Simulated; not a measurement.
Results of a calculation; reference values are marked as such.
Ionisation of the mendelevium ion Md+, [Rn] 5f13 7s1, to Md2+, [Rn] 5f13, under several functionals. Scalar-relativistic Kohn-Sham, spin-polarised, spherical densities, finite nucleus; open shells are filled with parallel spins first (spin-orbit coupling, left out, can overturn this in heavy ions); a radial shooting solver on a logarithmic mesh with Libxc functionals.

\begin{tabular}{lrrrrrr}
functional & E(Md+) (hartree) & Exc (hartree) & IE (eV) & -e(HOMO) (eV) & <r> HOMO (bohr) & IE error (eV) \\ \hline
BP86 & -35611.3859 & -563.9376 & 13.018 & 10.203 & 3.410 & +0.618 \\
OLYP & -35619.2063 & -572.1942 & 12.650 & 9.625 & 3.462 & +0.250 \\
PBEsol & -35599.9911 & -552.6676 & 12.907 & 10.052 & 3.416 & +0.507 \\
LDA (Slater exchange, Perdew-Zunger correlation) & -35591.1868 & -543.9639 & 13.211 & 10.278 & 3.398 & +0.811 \\
LDA (Slater exchange, VWN5 correlation) & -35591.2149 & -543.9924 & 13.222 & 10.293 & 3.396 & +0.822 \\
revPBE & -35608.8402 & -561.4473 & 12.819 & 9.905 & 3.447 & +0.419 \\
SOGGA & -35599.1885 & -551.8614 & 12.812 & 9.937 & 3.429 & +0.412 \\
exchange-only r2SCAN & -35605.9480 & -554.2576 & 12.012 & 9.564 & 3.560 & -0.388 \\
r2SCAN & -35612.4761 & -560.8799 & 12.652 & 10.128 & 3.467 & +0.252 \\
\end{tabular}

NIST Atomic Spectra Database: 12.4 eV (semi-empirical). Closest: OLYP. The Delta-SCF values span 1.21 eV, the total energies 28.02 hartree. The highest occupied level is 7s. Open shells are spherical and high-spin; term and fine-structure splittings are not resolved. Spin-orbit splitting is averaged out at the scalar-relativistic level.

Run times: 18 timed runs behind this took 0.3 to 0.35 s of wall time each (median 0.34 s), on one thread (processor not recorded).
